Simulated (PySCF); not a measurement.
A species of formula C5H6F2 has this rotational fingerprint, computed with PBE0-D3(BJ)/def2-SVP geometry optimisation, gas phase in PySCF 2.14.0:

```
Rotational constants : A = 5064, B = 1576, C = 1350 MHz
Dipole components    : |μa| = 1.39 D, |μb| = 1.15 D, |μc| = 0.70 D
Inertial defect      : -46.15 u·Å²
κ                    : -0.88
```

Question: Which candidate fits, each taken in the one conformer that was computed?
A. `[CH2:1]=[C:2]=[CH:3][CH2:4][CH:5]([F:6])[F:7]` with C2–C3–C4–C5 -7°, C3–C4–C5–F6 -67°
B. `[F:1][CH2:2][CH2:3][C:4]1=[C:5]([F:6])[CH2:7]1` with F1–C2–C3–C4 177°, C2–C3–C4–C5 122°
C. `[CH2:1]=[CH:2]/[CH:3]=[CH:4]/[CH:5]([F:6])[F:7]` with C1–C2–C3–C4 180°, C3–C4–C5–F6 -127°
D. `[CH2:1]=[CH:2][C@@:3]1([F:4])[CH2:5][C@@H:6]1[F:7]` with C1–C2–C3–F4 -1°
E. `[CH3:1][C:2]([F:3])([F:4])[C:5]1=[CH:6][CH2:7]1` with C1–C2–C5–C6 -115°

Answer: A. It is C=C=CCC(F)F, an asymmetric top, point group C1. The candidates at the same level (rigid rotor, commonest isotopes):

```
               SMILES  A (MHz)  B (MHz)  C (MHz)  μa (D)  μb (D)  μc (D)  Δ (u·Å²)  point group                        rotor
         FCCC1=C(F)C1     7775     1066    991.2    0.29    0.62    0.07    -29.35           C1  near-prolate asymmetric top
       CC(F)(F)C1=CC1     4293     2020     1895    0.94    0.42    1.68   -101.29           C1               asymmetric top
          C=C=CCC(F)F     5064     1576     1350    1.39    1.15    0.70    -46.15           C1               asymmetric top
        C=C/C=C/C(F)F     7586     1149     1040    1.65    0.56    1.27    -20.17           C1  near-prolate asymmetric top
C=C[C@@]1(F)C[C@@H]1F     5273     1856     1703    0.79    2.39    0.11    -71.38           C1  near-prolate asymmetric top
```

`FCCC1=C(F)C1` has A 54 % too high; `C=C[C@@]1(F)C[C@@H]1F` has C 26 % too high; `C=C/C=C/C(F)F` has A 50 % too high; `CC(F)(F)C1=CC1` has C 40 % too high. No structure here is proved a minimum.

Run times: 5 timed runs behind this (PBE0-D3(BJ)/def2-SVP geometry optimisation; inputs of 13 atoms) took 39 s to 1.8 min of wall time each (median 52 s), on one thread of various Arm Neoverse and Intel Xeon processors (where recorded). Some hosts were shared with other jobs.
